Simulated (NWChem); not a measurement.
All runs are NWChem calculations. System: C2HCl2, charge 1, spin multiplicity 3, at the geometry of a parent with another charge or spin, in a state set for the comparison that need not be this species' ground state. Its SCF solution wasn't tested for a lower state. Level: UHF/def2-TZVP.

Job file:

```
start mol
memory heap 200 mb stack 900 mb global 1100 mb
charge 1
geometry units angstroms nocenter noautoz
  Cl    -2.170819    -0.060886     0.000000
  C     -0.540177     0.273895     0.000000
  C      0.552613    -0.466378     0.000000
  Cl     2.135137     0.220741     0.000000
  H      0.531980    -1.562639     0.000000
  symmetry group Cs
end
basis spherical
  * library def2-tzvp
end
scf
  uhf
  nopen 2
  maxiter 100
  thresh 1e-7
  semidirect memsize 60000000 filesize 0
  # guess.movecs holds the orbitals of an unrestricted PBE0 run
  vectors input guess.movecs output mol.movecs
end
task scf energy
```

Output (cleaned and shortened):

```
             Northwest Computational Chemistry Package (NWChem) 7.3.0
             --------------------------------------------------------

                                NWChem Input Module
                                -------------------

 Scaling coordinates for geometry "geometry" by  1.889725989
 (inverse scale =  0.529177249)

 Turning off AUTOSYM since
 SYMMETRY directive was detected!

                             Geometry "geometry" -> ""
                             -------------------------

 Output coordinates in angstroms (scale by  1.889725989 to convert to a.u.)

  No.       Tag          Charge          X              Y              Z
 ---- ---------------- ---------- -------------- -------------- --------------
    1 Cl                  17.0000    -2.17081900    -0.06088600     0.00000000
    2 C                    6.0000    -0.54017700     0.27389500     0.00000000
    3 C                    6.0000     0.55261300    -0.46637800     0.00000000
    4 Cl                  17.0000     2.13513700     0.22074100     0.00000000
    5 H                    1.0000     0.53198000    -1.56263900     0.00000000

 Effective nuclear repulsion energy (a.u.)     164.4086253932

            Nuclear Dipole moment (a.u.)
            ----------------------------
        X                 Y               Z
 ---------------- ---------------- ----------------
     0.0000037795    -0.0000037795     0.0000000000

      Symmetry information
      --------------------

 Group name             Cs
 Group number              2
 Group order               2
 No. of unique centers     5

      Symmetry unique atoms

     1    2    3    4    5


 Summary of "ao basis" -> "" (spherical)
 ------------------------------------------------------------------------------
       Tag                 Description            Shells   Functions and Types
 ---------------- ------------------------------  ------  ---------------------
 *                         def2-tzvp                  on all atoms

 Summary of "ao basis" -> "ao basis" (spherical)
 ------------------------------------------------------------------------------
       Tag                 Description            Shells   Functions and Types
 ---------------- ------------------------------  ------  ---------------------
 Cl                        def2-tzvp                13       37   5s5p2d1f
 C                         def2-tzvp                11       31   5s3p2d1f
 H                         def2-tzvp                 4        6   3s1p

                                 NWChem SCF Module
                                 -----------------

  ao basis        = "ao basis"
  functions       =   142
  atoms           =     5
  alpha electrons =    24
  beta  electrons =    22
  charge          =   1.00
  wavefunction    = UHF
  use symmetry    = T
  symmetry adapt  = T

 Summary of "ao basis" -> "ao basis" (spherical)
 ------------------------------------------------------------------------------
       Tag                 Description            Shells   Functions and Types
 ---------------- ------------------------------  ------  ---------------------
 Cl                        def2-tzvp                13       37   5s5p2d1f
 C                         def2-tzvp                11       31   5s3p2d1f
 H                         def2-tzvp                 4        6   3s1p

      Symmetry analysis of basis
      --------------------------

        a'         97
        a"         45

 Forming initial guess at       0.1s

   Symmetry analysis of molecular orbitals - initial alpha
   -------------------------------------------------------

  Numbering of irreducible representations:

     1 a'          2 a"

  Orbital symmetries:

     1 a'          2 a'          3 a'          4 a'          5 a'
     6 a'          7 a'          8 a"          9 a'         10 a'
    11 a"         12 a'         13 a'         14 a'         15 a'
    16 a'         17 a'         18 a'         19 a"         20 a'
    21 a"         22 a'         23 a"         24 a'         25 a"
    26 a'         27 a'         28 a'         29 a'         30 a'
    31 a"         32 a'         33 a'         34 a'

   Symmetry analysis of molecular orbitals - initial beta
   ------------------------------------------------------

  Numbering of irreducible representations:

     1 a'          2 a"

  Orbital symmetries:

     1 a'          2 a'          3 a'          4 a'          5 a'
     6 a'          7 a'          8 a"          9 a'         10 a'
    11 a"         12 a'         13 a'         14 a'         15 a'
    16 a'         17 a'         18 a'         19 a"         20 a'
    21 a"         22 a'         23 a"         24 a'         25 a"
    26 a'         27 a'         28 a'         29 a'         30 a'
    31 a'         32 a"         33 a'         34 a'

 Starting SCF solution at       0.1s

 ----------------------------------------------
         Quadratically convergent UHF

 Convergence threshold     :          1.000E-07
 Maximum no. of iterations :          100
 Integral*density screening:          1.000E-09
 ----------------------------------------------

              iter       energy          gnorm     gmax       time
             ----- ------------------- --------- --------- --------
                 1     -994.9142849345  9.23D-01  2.51D-01      2.3
                 2     -994.9422222842  1.35D-01  1.91D-02      2.4
                 3     -994.9483972972  1.25D-02  3.91D-03      3.4
                 4     -994.9484845827  2.58D-04  5.12D-05      4.8
                 5     -994.9484846211  1.40D-07  4.73D-08      7.2
[...]
   112      0.241179  4 Cl py               114     -0.211265  4 Cl px
   106     -0.187548  4 Cl py

 Vector   23  Occ=1.000000D+00  E=-6.717006D-01  Symmetry=a'
              MO Center= -1.3D+00,  7.2D-02, -5.8D-16, r^2= 2.5D+00
   Bfn.  Coefficient  Atom+Function         Bfn.  Coefficient  Atom+Function
  ----- ------------  ---------------      ----- ------------  ---------------
    16      0.452076  1 Cl py                44     -0.293797  2 C  py
    47     -0.283909  2 C  py                19      0.276253  1 Cl py
    13      0.210630  1 Cl py                 7     -0.160597  1 Cl py
    41     -0.153711  2 C  s

 Vector   24  Occ=1.000000D+00  E=-6.561046D-01  Symmetry=a"
              MO Center= -6.8D-02,  1.7D-02, -1.5D-15, r^2= 4.3D+00
   Bfn.  Coefficient  Atom+Function         Bfn.  Coefficient  Atom+Function
  ----- ------------  ---------------      ----- ------------  ---------------
    17      0.354204  1 Cl pz               116      0.340595  4 Cl pz
    20      0.219203  1 Cl pz               119      0.211347  4 Cl pz
    48     -0.202958  2 C  pz                45     -0.198280  2 C  pz
    79     -0.188533  3 C  pz                76     -0.186101  3 C  pz
    14      0.163472  1 Cl pz               113      0.157660  4 Cl pz

 Vector   25  Occ=0.000000D+00  E=-1.591235D-01  Symmetry=a"
              MO Center=  2.6D-02, -1.2D-01, -2.3D-15, r^2= 2.8D+00
   Bfn.  Coefficient  Atom+Function         Bfn.  Coefficient  Atom+Function
  ----- ------------  ---------------      ----- ------------  ---------------
    82     -0.592847  3 C  pz                51      0.545941  2 C  pz
    48      0.346234  2 C  pz                79     -0.337206  3 C  pz
    45      0.302630  2 C  pz                76     -0.301797  3 C  pz
    20     -0.253211  1 Cl pz               119      0.235126  4 Cl pz

 Vector   26  Occ=0.000000D+00  E=-7.274391D-02  Symmetry=a'
              MO Center=  1.3D-01,  2.7D-02, -7.0D-15, r^2= 5.8D+00
   Bfn.  Coefficient  Atom+Function         Bfn.  Coefficient  Atom+Function
  ----- ------------  ---------------      ----- ------------  ---------------
    42      0.759730  2 C  s                 72     -0.747647  3 C  s
     5     -0.621544  1 Cl s                 18     -0.609639  1 Cl px
    41      0.590066  2 C  s                117     -0.576187  4 Cl px
   104      0.560425  4 Cl s                 73     -0.531895  3 C  s
    15     -0.291141  1 Cl px               114     -0.273436  4 Cl px

 Vector   27  Occ=0.000000D+00  E=-3.279294D-02  Symmetry=a'
              MO Center=  1.4D-01, -1.5D+00,  1.3D-14, r^2= 4.5D+00
   Bfn.  Coefficient  Atom+Function         Bfn.  Coefficient  Atom+Function
  ----- ------------  ---------------      ----- ------------  ---------------
   139      2.717287  5 H  s                 81      1.515980  3 C  py
    73     -0.716354  3 C  s                 42     -0.669148  2 C  s
    72     -0.610636  3 C  s                 49     -0.484323  2 C  px
    46      0.310162  2 C  px                41     -0.301690  2 C  s
    18      0.277641  1 Cl px               118     -0.271038  4 Cl py

                     UHF Final Beta Molecular Orbital Analysis
                     -----------------------------------------

 Vector   20  Occ=1.000000D+00  E=-7.210787D-01  Symmetry=a'
              MO Center= -1.9D+00, -2.9D-02, -9.8D-15, r^2= 1.8D+00
   Bfn.  Coefficient  Atom+Function         Bfn.  Coefficient  Atom+Function
  ----- ------------  ---------------      ----- ------------  ---------------
    16      0.516498  1 Cl py                19      0.271984  1 Cl py
    13      0.233294  1 Cl py                 7     -0.184739  1 Cl py
    15     -0.166445  1 Cl px

 Vector   21  Occ=1.000000D+00  E=-6.994455D-01  Symmetry=a'
              MO Center=  2.0D+00,  1.5D-01, -9.1D-15, r^2= 1.5D+00
   Bfn.  Coefficient  Atom+Function         Bfn.  Coefficient  Atom+Function
  ----- ------------  ---------------      ----- ------------  ---------------
   115      0.522594  4 Cl py               118      0.290117  4 Cl py
   112      0.239675  4 Cl py               114     -0.211938  4 Cl px
   106     -0.186695  4 Cl py

 Vector   22  Occ=1.000000D+00  E=-6.984208D-01  Symmetry=a"
              MO Center=  7.6D-01,  6.9D-02,  6.4D-14, r^2= 4.5D+00
   Bfn.  Coefficient  Atom+Function         Bfn.  Coefficient  Atom+Function
  ----- ------------  ---------------      ----- ------------  ---------------
   116      0.438068  4 Cl pz                17     -0.297840  1 Cl pz
   119      0.242098  4 Cl pz               113      0.194732  4 Cl pz
    20     -0.163635  1 Cl pz               107     -0.156826  4 Cl pz

 Vector   23  Occ=0.000000D+00  E=-2.797656D-01  Symmetry=a"
              MO Center=  2.1D-01, -1.1D-01,  1.9D-14, r^2= 2.9D+00
   Bfn.  Coefficient  Atom+Function         Bfn.  Coefficient  Atom+Function
  ----- ------------  ---------------      ----- ------------  ---------------
    79      0.263914  3 C  pz                76      0.254994  3 C  pz
   119     -0.253710  4 Cl pz                82      0.243264  3 C  pz
   116     -0.227764  4 Cl pz                45      0.208305  2 C  pz
    48      0.206906  2 C  pz                20     -0.190069  1 Cl pz
    17     -0.184111  1 Cl pz                51      0.155131  2 C  pz

 Vector   24  Occ=0.000000D+00  E=-1.759660D-01  Symmetry=a'
              MO Center= -4.6D-01,  4.3D-01, -1.3D-14, r^2= 2.7D+00
   Bfn.  Coefficient  Atom+Function         Bfn.  Coefficient  Atom+Function
  ----- ------------  ---------------      ----- ------------  ---------------
    42      0.462813  2 C  s                 50      0.363475  2 C  py
   139      0.343089  5 H  s                 19     -0.286605  1 Cl py
    44      0.285442  2 C  py                47      0.269521  2 C  py
   104     -0.222665  4 Cl s                117      0.183221  4 Cl px
    16     -0.176723  1 Cl py                 5     -0.172174  1 Cl s

 Vector   25  Occ=0.000000D+00  E=-5.218813D-02  Symmetry=a"
              MO Center= -1.6D-01, -4.9D-02, -3.2D-13, r^2= 3.6D+00
   Bfn.  Coefficient  Atom+Function         Bfn.  Coefficient  Atom+Function
  ----- ------------  ---------------      ----- ------------  ---------------
    51      0.892250  2 C  pz                82     -0.840810  3 C  pz
    20     -0.387267  1 Cl pz               119      0.308542  4 Cl pz
    45      0.264488  2 C  pz                48      0.259353  2 C  pz
    76     -0.222430  3 C  pz                79     -0.220433  3 C  pz

 center of mass
 --------------
 x =  -0.01119327 y =   0.03394070 z =   0.00000000

 moments of inertia (a.u.)
 ------------------
          27.762128782152         -55.020571439829           0.000000000000
         -55.020571439829        1184.355741704355           0.000000000000
           0.000000000000           0.000000000000        1212.117870486507

  Mulliken analysis of the total density
  --------------------------------------

    Atom       Charge   Shell Charges
 -----------   ------   -------------------------------------------------------
    1 Cl  17    16.75   2.01  0.45  1.51  1.13  0.81  4.18  1.69  1.05  2.74  1.09  0.02  0.05  0.01
    2 C    6     5.80   0.86  1.12  0.54  0.63  0.05  1.11  1.23  0.12  0.02  0.11  0.01
    3 C    6     5.92   0.86  1.12  0.53  0.60  0.06  1.15  1.29  0.16  0.03  0.13  0.01
    4 Cl  17    16.79   2.01  0.45  1.51  1.13  0.82  4.18  1.69  1.05  2.75  1.12  0.02  0.05  0.01
    5 H    1     0.74   0.25  0.43  0.03  0.02

  Mulliken analysis of the alpha density
  --------------------------------------

    Atom       Charge   Shell Charges
 -----------   ------   -------------------------------------------------------
    1 Cl  17     8.46   1.01  0.22  0.76  0.57  0.40  2.09  0.84  0.55  1.42  0.54  0.01  0.03  0.00
    2 C    6     3.57   0.43  0.56  0.31  0.36  0.04  0.81  0.89  0.09  0.01  0.06  0.00
    3 C    6     3.11   0.43  0.56  0.27  0.30  0.02  0.64  0.72  0.08  0.02  0.08  0.01
    4 Cl  17     8.48   1.01  0.22  0.76  0.57  0.41  2.09  0.84  0.55  1.43  0.56  0.01  0.02  0.00
    5 H    1     0.38   0.13  0.22  0.02  0.01

   Mulliken analysis of the beta density
   -------------------------------------

    Atom       Charge   Shell Charges
 -----------   ------   -------------------------------------------------------
    1 Cl  17     8.30   1.01  0.22  0.76  0.56  0.41  2.09  0.85  0.50  1.32  0.55  0.01  0.03  0.00
    2 C    6     2.23   0.43  0.56  0.22  0.26  0.00  0.30  0.34  0.03  0.01  0.05  0.01
    3 C    6     2.81   0.43  0.56  0.26  0.30  0.04  0.51  0.57  0.08  0.01  0.05  0.00
    4 Cl  17     8.31   1.01  0.22  0.76  0.56  0.41  2.09  0.85  0.50  1.32  0.56  0.01  0.02  0.00
    5 H    1     0.36   0.12  0.21  0.01  0.01

   Mulliken analysis of the spin density
   -------------------------------------

    Atom       Charge   Shell Charges
 -----------   ------   -------------------------------------------------------
    1 Cl  17     0.16   0.00  0.00 -0.00  0.01 -0.01  0.01 -0.01  0.05  0.10 -0.00  0.00  0.00  0.00
    2 C    6     1.35   0.00 -0.01  0.09  0.10  0.04  0.51  0.55  0.05  0.00  0.01 -0.00
    3 C    6     0.30  -0.00 -0.00  0.01  0.01 -0.02  0.13  0.14  0.00  0.01  0.03  0.00
    4 Cl  17     0.17   0.00  0.00 -0.00  0.01 -0.00  0.01 -0.01  0.05  0.11  0.00 -0.00 -0.00 -0.00
    5 H    1     0.03   0.01  0.01  0.01  0.00

       Multipole analysis of the density wrt the origin
       ------------------------------------------------

     L   x y z        total         alpha         beta         nuclear
     -   - - -        -----         -----         ----         -------
     0   0 0 0      1.000000    -24.000000    -22.000000     47.000000

     1   1 0 0     -0.040455      0.471147     -0.511605      0.000004
     1   0 1 0     -0.541344     -0.722442      0.181103     -0.000004
     1   0 0 1      0.000000      0.000000      0.000000      0.000000

     2   2 0 0    -14.107589   -300.330574   -290.423710    576.646695
     2   1 1 0      0.314551    -12.116349    -12.544689     24.975589
     2   1 0 1     -0.000000      0.000000     -0.000000      0.000000
     2   0 2 0    -23.114768    -22.393270    -18.892412     18.170914
     2   0 1 1     -0.000000      0.000000     -0.000000      0.000000
     2   0 0 2    -24.889285    -13.647148    -11.242137      0.000000

 Task  times  cpu:        8.3s     wall:        8.3s

 Total times  cpu:        8.3s     wall:        8.3s
```
